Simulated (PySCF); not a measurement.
**Bonding in (H2Al-mu-OMe)2**

Compound: (H2Al-mu-OMe)2, C2H10Al2O2.
Z-matrix (Å and degrees, PBE0-D3(BJ)/def2-SVP geometry), rows numbered from 1:
```
Al
H   1  1.5920
H   1  1.5913  2  120.93
O   1  1.8628  2  112.18  3  -136.05
C   4  1.4099  1  130.45  2    64.27
Al  4  1.8646  1   99.78  2  -108.89
H   6  1.5909  4  112.19  1  -111.00
H   6  1.5924  4  111.68  1   108.88
O   1  1.8641  2  111.74  3   135.91
C   9  1.4096  1  130.48  2   -68.02
H   5  1.1005  4  110.23  1     9.77
H   5  1.1021  4  110.65  1  -110.05
H   5  1.1016  4  110.39  1   129.16
H  10  1.1019  9  110.67  1  -108.11
H  10  1.1016  9  110.41  1   131.14
H  10  1.1007  9  110.24  1    11.92
```

Bond orders from the PBE0/pcSseg-1 (pcSseg-2 on Al) density (PySCF). Geometry: PBE0-D3(BJ)/def2-SVP, one conformer, isolated molecule.

(1) Set the Mayer orders of the bonds beside their lengths.

(2) Sum the orders of all bonds at each heavy atom with more than one neighbour.

## Answers

(1) 
```
   bond  length (Å)  Mayer order
 Al1–H2       1.592        0.908
 Al1–H3       1.591        0.907
 Al1–O4       1.863        0.482
 Al1–O9       1.864        0.480
  O4–C5       1.410        0.864
 O4–Al6       1.865        0.482
 C5–H11       1.100        0.965
 C5–H12       1.102        0.962
 C5–H13       1.102        0.963
 Al6–H7       1.591        0.905
 Al6–H8       1.592        0.905
 Al6–O9       1.864        0.483
 O9–C10       1.410        0.865
C10–H14       1.102        0.963
C10–H15       1.102        0.963
C10–H16       1.101        0.964
```

(2) Al1 2.777, O4 1.828, C5 3.754, Al6 2.775, O9 1.828, C10 3.755. Orders between atoms that aren't bonded are not in these sums.

For a closed shell the Mayer order of atoms A and B is Σ (PS)μν (PS)νμ over the basis functions μ on A and ν on B, with P the density and S the overlap matrix.

Cost: the PBE0/pcSseg-1 Al:pcSseg-2 NMR shielding run behind this (16 atoms in its input) needed 33 s of wall time on one thread of Arm Neoverse V2, with a peak memory of 1.3 GiB. The host was shared with other jobs.
